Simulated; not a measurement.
Q: All-electron atom: Hs+ in [Rn] 5f14 6d5 7s1 7p1 (not the ground configuration). All-electron calculation, Dirac Kohn-Sham, PBEsol, spin-unpolarised, spherical densities, point nucleus; open shells fill j = l - 1/2 first. Program: a radial shooting solver on a logarithmic mesh with Libxc functionals. Some entries of the table are withheld. Estimate them.

| orbital | occ. | eigenvalue (hartree) | <r> (bohr) | <r^2> (bohr^2) |
|---|---|---|---|---|
| 1s1/2 | 2 | -6411.010 | 0.01045 | 0.0001582 |
| 2s1/2 | 2 | -1280.020 | 0.04297 | 0.002268 |
| 2p1/2 | 2 | -1238.640 | (1) | 0.001495 |
| 2p3/2 | 4 | -912.9546 | (2) | 0.002648 |
| 3s1/2 | 2 | -339.2463 | 0.1135 | 0.01493 |
| 3p1/2 | 2 | -320.8413 | (3) | 0.01318 |
| 3p3/2 | 4 | -242.7158 | (4) | 0.01918 |
| 3d3/2 | 4 | -216.2793 | 0.1095 | 0.01409 |
| 3d5/2 | 6 | -202.3875 | 0.1158 | 0.01562 |
| 4s1/2 | 2 | -94.89032 | 0.2439 | 0.06742 |
| 4p1/2 | 2 | -86.31325 | 0.2403 | 0.06602 |
| 4p3/2 | 4 | -64.38523 | 0.2823 | 0.09062 |
| 4d3/2 | 4 | -51.68069 | 0.2742 | 0.08664 |
| 4d5/2 | 6 | -48.02307 | 0.2856 | 0.09376 |
| 4f5/2 | 6 | -31.30569 | 0.2656 | 0.08154 |
| 4f7/2 | 8 | -30.24669 | 0.2709 | 0.08471 |
| 5s1/2 | 2 | -23.79999 | 0.4867 | 0.2652 |
| 5p1/2 | 2 | -20.11915 | 0.4977 | 0.2786 |
| 5p3/2 | 4 | -14.02997 | 0.5825 | 0.3811 |
| 5d3/2 | 4 | -8.85512 | 0.6226 | (5) |
| 5d5/2 | 6 | -7.98138 | 0.6493 | (6) |
| 6s1/2 | 2 | -4.22561 | 1.025 | 1.171 |
| 6p1/2 | 2 | -3.00179 | 1.111 | 1.385 |
| 5f5/2 | 6 | -2.01715 | 0.7938 | 0.7408 |
| 6p3/2 | 4 | -1.87264 | 1.360 | 2.077 |
| 5f7/2 | 8 | -1.85224 | 0.8145 | 0.7811 |
| 7s1/2 | 1 | -0.59855 | 2.587 | 7.505 |
| 6d3/2 | 4 | -0.58545 | (7) | 4.094 |
| 6d5/2 | 1 | -0.50694 | (8) | 4.728 |
| 7p1/2 | 1 | -0.36260 | 3.147 | 11.20 |
| 7p3/2 | 0 | -0.25640 | 3.930 | 17.44 |

A: 
(1) 2p1/2 <r> (bohr): 0.03383
(2) 2p3/2 <r> (bohr): 0.04656
(3) 3p1/2 <r> (bohr): 0.1056
(4) 3p3/2 <r> (bohr): 0.1283
(5) 5d3/2 <r^2> (bohr^2): 0.4398
(6) 5d5/2 <r^2> (bohr^2): 0.4781
(7) 6d3/2 <r> (bohr): 1.880
(8) 6d5/2 <r> (bohr): 2.018

Timing: the run behind this took 0.19 s on one thread (processor not recorded).
